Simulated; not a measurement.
Values are calculated unless marked as measured or tabulated.
Problem. Species: No XLVIII. Configuration: [Kr] 4d10 4f9. Code: a radial shooting solver on a logarithmic mesh with Libxc functionals. Model: non-relativistic Kohn-Sham, LB94 model potential, spin-polarised, spherical densities, point nucleus; open shells are filled with parallel spins first (spin-orbit coupling, left out, can overturn this in heavy ions); relativity is left out, which matters for an element this heavy. Some entries of the table are withheld. Estimate them.

orbital  occ.  eigenvalue (eV)  <1/r> (bohr^-1)  <r^2> (bohr^2)
1s down     1        -126725.7            101.5       0.0002927
1s up       1        -126725.7            101.5       0.0002927
2s down     1        -24092.42            24.18        0.004454
2s up       1        -24091.96            24.18        0.004454
2p down     3        -23461.68            24.25        0.003259
2p up       3        -23461.35            24.25        0.003259
3s up       1        -7708.626            9.665         0.02613
3s down     1        -7704.883            9.673         0.02609
3p up       3        -7394.085            9.639         0.02368
3p down     3        -7391.081            9.647         0.02365
3d up       5        -6806.314            9.596         0.01771
3d down     5        -6804.923            9.601         0.01769
4s up       1        -3325.597            4.631          0.1065
4s down     1        -3315.747            4.622          0.1067
4p up       3        -3174.639            4.578          0.1046
4p down     3        -3164.596            4.569          0.1049
4d up       5        -2895.163            4.474         0.09855
4d down     5        -2884.700            4.467         0.09882
4f up       7        -2517.598            4.314             (1)
4f down     2        -2507.315            4.315             (2)
5s up       0        -1862.678            2.643          0.3206
5s down     0        -1858.739            2.638          0.3215
5p up       0              (3)            2.603          0.3250
5p down     0              (4)            2.599          0.3261

Solution. 
(1) 4f up <r^2> (bohr^2): 0.08184
(2) 4f down <r^2> (bohr^2): 0.08196
(3) 5p up eigenvalue (eV): -1790.298
(4) 5p down eigenvalue (eV): -1786.403

Time and hardware: the calculation behind this took 0.2 s (wall time) on one thread (processor not recorded).
